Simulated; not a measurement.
Someone proposes this structure and relaxes it. Be2Br4, start arrangement: trans-bent.

```xyz
6

Be     0.0000     0.0000    -0.9600
Be     0.0000     0.0000     0.9600
Br    -1.1880     1.6416    -1.7160
Br    -1.1880    -1.6416    -1.7160
Br     1.1880     1.6416     1.7160
Br     1.1880    -1.6416     1.7160
```
Charge 0, spin multiplicity 1.

Question: Where does a relaxation with B3LYP (VWN5)-D3(BJ)/def2-TZVP, restricted take it?

Answer: After 11 energy evaluations the energy has fallen by 99.9 kcal/mol and it ends as separated BeBr2 + BeBr2 (closest contact Br3···Br5 4.2 Å), SMILES [Br][Be][Br].[Br][Be][Br]. Against the start: No longer counted as bonds: Be1–Be2 (1.92 → 4.27 Å). The end point (D2h) was not tested for being a minimum (no Hessian). The path keeps the start's C2h symmetry, which holds all four Br atoms equivalent, so it cannot reach the bromine-bridged dimer BrBe(μ-Br)2BeBr, the usual form of Be2Br4.

Final geometry:
```xyz
6

Be    -0.9590     0.0000    -1.9069
Be     0.9590     0.0000     1.9069
Br    -0.9481     1.9536    -1.8842
Br    -0.9481    -1.9536    -1.8842
Br     0.9481     1.9536     1.8842
Br     0.9481    -1.9536     1.8842
```

Distances between the pieces and their soft modes are only loosely converged. Bonds are judged by distance (1.2 times the sum of covalent radii, 1.32 for bridging hydrogen, 1.5 where pieces are held stiffly; atoms across a flat four-ring of two O, N, S or halogen bridges, and doubly bridged s-block atoms, are not joined).
